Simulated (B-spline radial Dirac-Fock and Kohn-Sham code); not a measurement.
The computed values come from a radial finite-basis atomic code: ΔSCF Dirac-Fock with Breit, self-energy and vacuum polarisation, finite nucleus, configuration average. Free neutral atoms.

Task: Order these X-ray lines by photon energy, lowest first.
A. Yb Kβ3
B. Rn Kα2
C. Au Kβ2''
D. Re Kβ2''
E. Rn Kα1
F. Eu Kβ2''

Result: F (48219.3 eV), A (59151.1 eV), D (71147.5 eV), C (80070.8 eV), B (81061.5 eV), E (83780.4 eV).
